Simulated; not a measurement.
Molecular dynamics of Cl2FGeH

Input file:

```yaml
crystal:
  periodic: [false, false, false]
  atoms:
    - { symbol: Ge, position_ang: [0.025779, 0.04414, 0.027031] }
    - { symbol: H, position_ang: [-2.6e-05, -0.000548, 1.565472] }
    - { symbol: Cl, position_ang: [2.032715, 0.003563, -0.743908] }
    - { symbol: Cl, position_ang: [-1.012483, 1.761958, -0.744398] }
    - { symbol: F, position_ang: [-0.789385, -1.368514, -0.592197] }
basis:
  gaussian: { orbitals: def2-SVP }
hamiltonian:
  xc: pbe
md:
  timestep: 0.5
  n_steps: 250
  ensemble: nvt_langevin
  temperature: 2000.0
  initial_velocities: maxwell_boltzmann
  seed: 935689
  friction: 0.02
```

Command:

```bash
$ dft run input.yaml --threads 2 --pin off --max-ram 3072MiB --backend cpu --events-out ev --progress --plain --runs-dir out
```

It starts from a relaxed structure.

Output, in part (one step line in 5, the closing report, with atoms numbered from 0):

```
md step     0: t =     0.00 fs  T =  1600.0 K  F+E_penalty+E_count = -84261.36280853 eV  E_kin = 1.034080 eV  (25 SCF iters)
md step     5: t =     2.50 fs  T =  1955.6 K  F+E_penalty+E_count = -84261.31085081 eV  E_kin = 1.263921 eV  (25 SCF iters)
md step    10: t =     5.00 fs  T =  2030.1 K  F+E_penalty+E_count = -84261.23558579 eV  E_kin = 1.312072 eV  (25 SCF iters)
md step    15: t =     7.50 fs  T =  1950.6 K  F+E_penalty+E_count = -84261.21112747 eV  E_kin = 1.260643 eV  (26 SCF iters)
md step    20: t =    10.00 fs  T =  1780.0 K  F+E_penalty+E_count = -84261.15567677 eV  E_kin = 1.150406 eV  (25 SCF iters)
md step    25: t =    12.50 fs  T =  1983.7 K  F+E_penalty+E_count = -84261.00618360 eV  E_kin = 1.282060 eV  (25 SCF iters)
md step    30: t =    15.00 fs  T =  2006.2 K  F+E_penalty+E_count = -84260.97299129 eV  E_kin = 1.296604 eV  (26 SCF iters)
md step    35: t =    17.50 fs  T =  1987.2 K  F+E_penalty+E_count = -84260.81316369 eV  E_kin = 1.284324 eV  (25 SCF iters)
md step    40: t =    20.00 fs  T =  1557.7 K  F+E_penalty+E_count = -84260.67419278 eV  E_kin = 1.006727 eV  (27 SCF iters)
md step    45: t =    22.50 fs  T =  1855.3 K  F+E_penalty+E_count = -84260.72937848 eV  E_kin = 1.199093 eV  (26 SCF iters)
md step    50: t =    25.00 fs  T =  2332.0 K  F+E_penalty+E_count = -84260.65440457 eV  E_kin = 1.507163 eV  (26 SCF iters)
md step    55: t =    27.50 fs  T =  1782.8 K  F+E_penalty+E_count = -84260.40405243 eV  E_kin = 1.152213 eV  (26 SCF iters)
md step    60: t =    30.00 fs  T =  2281.7 K  F+E_penalty+E_count = -84260.59544301 eV  E_kin = 1.474631 eV  (25 SCF iters)
md step    65: t =    32.50 fs  T =  1253.2 K  F+E_penalty+E_count = -84260.30714747 eV  E_kin = 0.809948 eV  (27 SCF iters)
md step    70: t =    35.00 fs  T =  1197.8 K  F+E_penalty+E_count = -84260.16369855 eV  E_kin = 0.774113 eV  (27 SCF iters)
md step    75: t =    37.50 fs  T =  1680.2 K  F+E_penalty+E_count = -84260.39627977 eV  E_kin = 1.085908 eV  (25 SCF iters)
md step    80: t =    40.00 fs  T =  1360.2 K  F+E_penalty+E_count = -84260.38550863 eV  E_kin = 0.879123 eV  (26 SCF iters)
md step    85: t =    42.50 fs  T =  1111.2 K  F+E_penalty+E_count = -84260.37677849 eV  E_kin = 0.718167 eV  (26 SCF iters)
md step    90: t =    45.00 fs  T =   968.0 K  F+E_penalty+E_count = -84260.49222371 eV  E_kin = 0.625604 eV  (26 SCF iters)
md step    95: t =    47.50 fs  T =   649.3 K  F+E_penalty+E_count = -84260.35652157 eV  E_kin = 0.419621 eV  (26 SCF iters)
md step   100: t =    50.00 fs  T =  1037.2 K  F+E_penalty+E_count = -84260.32362580 eV  E_kin = 0.670326 eV  (25 SCF iters)
md step   105: t =    52.50 fs  T =  1752.6 K  F+E_penalty+E_count = -84260.58124377 eV  E_kin = 1.132683 eV  (25 SCF iters)
md step   110: t =    55.00 fs  T =  1745.3 K  F+E_penalty+E_count = -84260.62803781 eV  E_kin = 1.127956 eV  (26 SCF iters)
md step   115: t =    57.50 fs  T =  1996.8 K  F+E_penalty+E_count = -84260.61884009 eV  E_kin = 1.290535 eV  (26 SCF iters)
md step   120: t =    60.00 fs  T =  2559.0 K  F+E_penalty+E_count = -84260.72031565 eV  E_kin = 1.653896 eV  (25 SCF iters)
md step   125: t =    62.50 fs  T =  2590.2 K  F+E_penalty+E_count = -84260.54841799 eV  E_kin = 1.674059 eV  (26 SCF iters)
md step   130: t =    65.00 fs  T =  2303.0 K  F+E_penalty+E_count = -84260.50055969 eV  E_kin = 1.488460 eV  (26 SCF iters)
md step   135: t =    67.50 fs  T =  2614.4 K  F+E_penalty+E_count = -84260.57989316 eV  E_kin = 1.689695 eV  (25 SCF iters)
md step   140: t =    70.00 fs  T =  2013.7 K  F+E_penalty+E_count = -84260.46017613 eV  E_kin = 1.301428 eV  (26 SCF iters)
md step   145: t =    72.50 fs  T =  2037.1 K  F+E_penalty+E_count = -84260.48854260 eV  E_kin = 1.316586 eV  (26 SCF iters)
md step   150: t =    75.00 fs  T =  2139.9 K  F+E_penalty+E_count = -84260.61151927 eV  E_kin = 1.382996 eV  (26 SCF iters)
md step   155: t =    77.50 fs  T =  1464.0 K  F+E_penalty+E_count = -84260.48841196 eV  E_kin = 0.946168 eV  (26 SCF iters)
md step   160: t =    80.00 fs  T =  1596.7 K  F+E_penalty+E_count = -84260.48091110 eV  E_kin = 1.031960 eV  (25 SCF iters)
md step   165: t =    82.50 fs  T =  2013.2 K  F+E_penalty+E_count = -84260.73673257 eV  E_kin = 1.301105 eV  (26 SCF iters)
md step   170: t =    85.00 fs  T =  2702.5 K  F+E_penalty+E_count = -84260.84688215 eV  E_kin = 1.746602 eV  (24 SCF iters)
md step   175: t =    87.50 fs  T =  2565.6 K  F+E_penalty+E_count = -84260.69055821 eV  E_kin = 1.658125 eV  (26 SCF iters)
md step   180: t =    90.00 fs  T =  2906.1 K  F+E_penalty+E_count = -84261.03335468 eV  E_kin = 1.878219 eV  (26 SCF iters)
md step   185: t =    92.50 fs  T =  2226.8 K  F+E_penalty+E_count = -84260.84866200 eV  E_kin = 1.439172 eV  (25 SCF iters)
md step   190: t =    95.00 fs  T =  2033.4 K  F+E_penalty+E_count = -84260.67829386 eV  E_kin = 1.314190 eV  (25 SCF iters)
md step   195: t =    97.50 fs  T =  3063.9 K  F+E_penalty+E_count = -84260.74757479 eV  E_kin = 1.980198 eV  (26 SCF iters)
md step   200: t =   100.00 fs  T =  3290.1 K  F+E_penalty+E_count = -84260.78398709 eV  E_kin = 2.126412 eV  (25 SCF iters)
md step   205: t =   102.50 fs  T =  2595.4 K  F+E_penalty+E_count = -84260.58010893 eV  E_kin = 1.677414 eV  (26 SCF iters)
md step   210: t =   105.00 fs  T =  3153.2 K  F+E_penalty+E_count = -84260.90331297 eV  E_kin = 2.037896 eV  (25 SCF iters)
md step   215: t =   107.50 fs  T =  3413.3 K  F+E_penalty+E_count = -84260.78369362 eV  E_kin = 2.206022 eV  (26 SCF iters)
md step   220: t =   110.00 fs  T =  2846.9 K  F+E_penalty+E_count = -84260.25850374 eV  E_kin = 1.839934 eV  (27 SCF iters)
md step   225: t =   112.50 fs  T =  2803.8 K  F+E_penalty+E_count = -84260.06624549 eV  E_kin = 1.812118 eV  (27 SCF iters)
md step   230: t =   115.00 fs  T =  2939.8 K  F+E_penalty+E_count = -84260.08826682 eV  E_kin = 1.900014 eV  (26 SCF iters)
md step   235: t =   117.50 fs  T =  3120.2 K  F+E_penalty+E_count = -84259.99545684 eV  E_kin = 2.016595 eV  (25 SCF iters)
md step   240: t =   120.00 fs  T =  1907.1 K  F+E_penalty+E_count = -84259.22655389 eV  E_kin = 1.232577 eV  (26 SCF iters)
md step   245: t =   122.50 fs  T =  3437.5 K  F+E_penalty+E_count = -84259.48077593 eV  E_kin = 2.221675 eV  (27 SCF iters)
md step   250: t =   125.00 fs  T =  3603.5 K  F+E_penalty+E_count = -84259.40973700 eV  E_kin = 2.328955 eV  (28 SCF iters)
Total energy: -84259.40976456 eV, -3096.4761957683 hartree
Atom 0 at    -0.013777     0.181694     0.156205 Å, force     1.481707    -0.844975     2.344335 eV/Å
Atom 1 at     1.238282     0.977657     1.030346 Å, force    -2.324044    -0.408605     0.122885 eV/Å
Atom 2 at     1.987116     0.077987    -0.933292 Å, force    -0.807877    -0.719537    -0.935708 eV/Å
Atom 3 at    -1.755853     1.279195    -0.728723 Å, force     0.946077    -0.836253     0.331386 eV/Å
Atom 4 at    -0.517899    -1.498393     1.053772 Å, force     0.704138     2.809370    -1.862898 eV/Å
Dipole moment:    -0.046328     0.320512    -0.009411 e Å
```

All steps were run. The mean temperature of the second half is 30 % above the set value. A run of 0.12 ps of so small a system gives no equilibrium averages.

The same pairs are bonded in the first frame and the last. Pairs count as bonded within 1.25 times the sum of covalent radii (0.12 Å more for H–H).

Last frame:

```xyz
5
Properties=species:S:1:pos:R:3
Ge -0.014 0.182 0.156
H 1.238 0.978 1.030
Cl 1.987 0.078 -0.933
Cl -1.756 1.279 -0.729
F -0.518 -1.498 1.054
```

Run time: 4.6 min on 2 threads of Arm Neoverse V1 (shared host), peak memory 0.14 GiB.
